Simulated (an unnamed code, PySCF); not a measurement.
C3H7BN2, SMILES NB1C=CCN1. Atoms are numbered in the order given.

```xyz
13

N     -0.1700     2.2113     0.0000
B     -0.0441     0.7998     0.0000
C      1.2739    -0.0697     0.0000
C      0.8861    -1.3564     0.0000
C     -0.6143    -1.5138     0.0000
N     -1.1091    -0.1526     0.0000
H     -1.0551     2.6992     0.0000
H      0.6336     2.8228     0.0000
H      2.3263     0.2303     0.0000
H      1.5407    -2.2353     0.0000
H     -0.9448    -2.0882     0.8883
H     -0.9448    -2.0882    -0.8883
H     -2.1057     0.0080     0.0000
```

Geometry optimised at ωB97X-D3(BJ)/def2-SVP. The structure was generated by enumeration, and PubChem lists no compound with its InChIKey, so it may never have been made. Other conformers were not sampled.

Two levels are set side by side: PBE-D3(BJ)/def2-SVP (unnamed code) and ωB97X-D3(BJ)/def2-SVP (PySCF). Each level has its own optimised geometry; the coordinates shown are those of the second. Frequencies come from the Hessian of PySCF at each geometry. Differences are taken from unrounded values.

```csv
quantity,ωB97X-D3(BJ)
mean bond length (Å),1.243
bond N1–B2 (Å),1.417
bond B2–C3 (Å),1.579
bond B2–N6 (Å),1.429
bond C3–C4 (Å),1.344
bond C4–C5 (Å),1.509
bond C5–N6 (Å),1.448
bond N1–H7 (Å),1.011
bond N1–H8 (Å),1.010
bond C3–H9 (Å),1.094
bond C4–H10 (Å),1.096
bond C5–H11 (Å),1.108
bond C5–H12 (Å),1.108
bond N6–H13 (Å),1.010
highest harmonic wavenumber (cm⁻¹),3765
mean harmonic wavenumber (cm⁻¹),1456
zero-point energy (kcal/mol),68.70
```

Problem. What does PBE-D3(BJ) give, and how far is it from ωB97X-D3(BJ)? (Estimate from the structure and the level; the computed values follow.)

Solution. 
```json
[
 {"quantity": "mean bond length (Å)", "PBE-D3(BJ)": "1.249", "PBE-D3(BJ) minus ωB97X-D3(BJ)": "0.006"},
 {"quantity": "bond N1–B2 (Å)", "PBE-D3(BJ)": "1.420", "PBE-D3(BJ) minus ωB97X-D3(BJ)": "0.003"},
 {"quantity": "bond B2–C3 (Å)", "PBE-D3(BJ)": "1.575", "PBE-D3(BJ) minus ωB97X-D3(BJ)": "-0.004"},
 {"quantity": "bond B2–N6 (Å)", "PBE-D3(BJ)": "1.436", "PBE-D3(BJ) minus ωB97X-D3(BJ)": "0.007"},
 {"quantity": "bond C3–C4 (Å)", "PBE-D3(BJ)": "1.356", "PBE-D3(BJ) minus ωB97X-D3(BJ)": "0.013"},
 {"quantity": "bond C4–C5 (Å)", "PBE-D3(BJ)": "1.507", "PBE-D3(BJ) minus ωB97X-D3(BJ)": "-0.002"},
 {"quantity": "bond C5–N6 (Å)", "PBE-D3(BJ)": "1.448", "PBE-D3(BJ) minus ωB97X-D3(BJ)": "-0.001"},
 {"quantity": "bond N1–H7 (Å)", "PBE-D3(BJ)": "1.018", "PBE-D3(BJ) minus ωB97X-D3(BJ)": "0.007"},
 {"quantity": "bond N1–H8 (Å)", "PBE-D3(BJ)": "1.017", "PBE-D3(BJ) minus ωB97X-D3(BJ)": "0.007"},
 {"quantity": "bond C3–H9 (Å)", "PBE-D3(BJ)": "1.101", "PBE-D3(BJ) minus ωB97X-D3(BJ)": "0.007"},
 {"quantity": "bond C4–H10 (Å)", "PBE-D3(BJ)": "1.103", "PBE-D3(BJ) minus ωB97X-D3(BJ)": "0.007"},
 {"quantity": "bond C5–H11 (Å)", "PBE-D3(BJ)": "1.119", "PBE-D3(BJ) minus ωB97X-D3(BJ)": "0.011"},
 {"quantity": "bond C5–H12 (Å)", "PBE-D3(BJ)": "1.119", "PBE-D3(BJ) minus ωB97X-D3(BJ)": "0.011"},
 {"quantity": "bond N6–H13 (Å)", "PBE-D3(BJ)": "1.017", "PBE-D3(BJ) minus ωB97X-D3(BJ)": "0.008"},
 {"quantity": "highest harmonic wavenumber (cm⁻¹)", "PBE-D3(BJ)": "3647", "PBE-D3(BJ) minus ωB97X-D3(BJ)": "-118"},
 {"quantity": "mean harmonic wavenumber (cm⁻¹)", "PBE-D3(BJ)": "1398", "PBE-D3(BJ) minus ωB97X-D3(BJ)": "-58"},
 {"quantity": "zero-point energy (kcal/mol)", "PBE-D3(BJ)": "65.97", "PBE-D3(BJ) minus ωB97X-D3(BJ)": "-2.73"}
]
```

GGA bonds tend to be longer and softer than those of functionals with exact exchange. Differences between two approximate levels are no errors against the true value.
